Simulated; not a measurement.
Values are calculated unless marked as measured or tabulated.
As23+, configuration [Ne].

Level of theory: scalar-relativistic Kohn-Sham, r2SCAN, spin-polarised, spherical densities, finite nucleus; meta-GGA in the generalised Kohn-Sham scheme; Fermi nuclear charge, rms radius 4.0968 fm (a radial shooting solver on a logarithmic mesh with Libxc functionals).

Energy parts (Ry):
| part | energy |
|---|---|
| total | -3857.38009 |
| kinetic | 3943.21669 |
| electron-nucleus | -8322.53235 |
| Hartree | 629.51384 |
| exchange-correlation | -107.57827 |

Orbitals (lengths in bohr, moments of r in powers of bohr; <r^-3> diverges for s and p1/2):
orbital  occ.  eigenvalue (Ry)  <r^-3>      <r>       <r^4>
1s          2        -940.8882       -  0.04547  0.00001996
2s          2        -183.0281       -   0.1986    0.003633
2p          6        -170.0388    1150   0.1731    0.002592

The highest occupied level is 2p at -2313.5 eV. The electron density at the nucleus is 3.558e+04 e/bohr^3 (large components only).

Run time: the run behind this needed 0.06 s on one thread (processor not recorded).
